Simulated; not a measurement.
Gas-phase electronic energies from the program, PBE0-D4/def2-TZVP geometries. CCSD(T)/CBS is the MP2 limit (def2-TZVPP, def2-QZVPP) plus CCSD(T) − MP2 in def2-TZVPP, frozen cores. DFT in def2-TZVPP. B3LYP here is the variant with VWN-RPA as its local correlation; programs differ in this. HSE06 is defined as in plane-wave codes. One conformer a species, not always the lowest.

`F[SiH2]C[SiH2]F` → `C[SiH](F)[SiH2]F`  (isomerisation)

| level | ΔE (kcal/mol) | difference from CCSD(T)/CBS |
| --- | --- | --- |
| LDA (SPW92) | 4.6 | -2.6 |
| PBE-D4 | 3.2 | -4.0 |
| revPBE-D4 | 3.4 | -3.8 |
| r2SCAN-D4 | 5.9 | -1.3 |
| B97M-V | 5.4 | -1.8 |
| PBE0-D4 | 4.6 | -2.6 |
| B3LYP-D4 | 5.3 | -1.9 |
| r2SCANh-D4 | 6.2 | -1.0 |
| r2SCAN0-D4 | 6.6 | -0.6 |
| HSE06-D4 | 4.6 | -2.6 |
| BHLYP-D4 | 6.8 | -0.4 |
| CAM-B3LYP-D4 | 6.4 | -0.8 |
| ωB97X-V | 6.1 | -1.1 |
| ωB97M-V | 7.8 | 0.6 |
| B2PLYP | 6.7 | -0.5 |
| PBE-QIDH | 7.0 | -0.2 |
| PBE | 3.1 | -4.1 |
| revPBE | 2.6 | -4.6 |
| r2SCAN | 5.9 | -1.3 |
| PBE0 | 4.6 | -2.6 |
| B3LYP | 5.2 | -2.0 |
| r2SCANh | 6.2 | -1.0 |
| r2SCAN0 | 6.6 | -0.6 |
| HSE06 | 4.6 | -2.6 |
| BHLYP | 6.8 | -0.4 |
| CAM-B3LYP | 6.4 | -0.8 |
| LC-ωPBE | 5.8 | -1.4 |
| HF/def2-SVP | 7.5 | 0.3 |
| MP2/def2-SVP | 8.7 | 1.5 |
| CCSD/def2-SVP | 7.2 | 0.0 |
| CCSD(T)/def2-SVP | 7.2 | 0.0 |
| MP2/def2-TZVPP | 9.1 | 1.9 |
| SCS-MP2/def2-TZVPP | 8.7 | 1.5 |
| CCSD/def2-TZVPP | 7.5 | 0.3 |
| CCSD(T)/def2-TZVPP | 7.5 | 0.3 |
| MP2/def2-QZVPP | 9.0 | 1.8 |
| SCS-MP2/def2-QZVPP | 8.6 | 1.4 |
| HF/CBS(def2) | 8.2 | 1.0 |
| MP2/CBS(def2) | 8.9 | 1.7 |
| CCSD/CBS(def2) | 7.3 | 0.1 |
| CCSD(T)/CBS | 7.2 | 0 |

Largest T1 diagnostic among the species: 0.012.

From BLYP to BHLYP (50 % exact exchange), in def2-TZVPP and without D4, ΔE moves by +2.8 kcal/mol. Leaving LDA and LC-ωPBE aside and taking each functional with its dispersion term where it has one, the values spread over 4.6 kcal/mol, from PBE-D4 to ωB97M-V. LDA lies +1.5 kcal/mol from PBE without D4.

CCSD(T)/CBS has its own doubt, a few kJ/mol and more with outer-core shells, so smaller differences from it don't rank the levels.

Wall times of runs on species here (11 atoms): revPBE-D4/def2-TZVPP single point (2 runs), 1.5 to 1.9 s each; PBE0-D4/def2-TZVPP single point (2 runs), 2.2 to 2.9 s each; r2SCAN-D4/def2-TZVPP single point (2 runs), 3.1 to 4.8 s each; r2SCANh-D4/def2-TZVPP single point (2 runs), 3.6 to 5.5 s each; MP2/def2-QZVPP single point (2 runs), 14 to 20 s each; CCSD(T)/def2-TZVPP single point (2 runs), 1.7 to 2.7 min each. They ran on 4 threads of AMD EPYC 9B14 or Arm Neoverse V1. The hosts were shared with other jobs. The program was a development build.
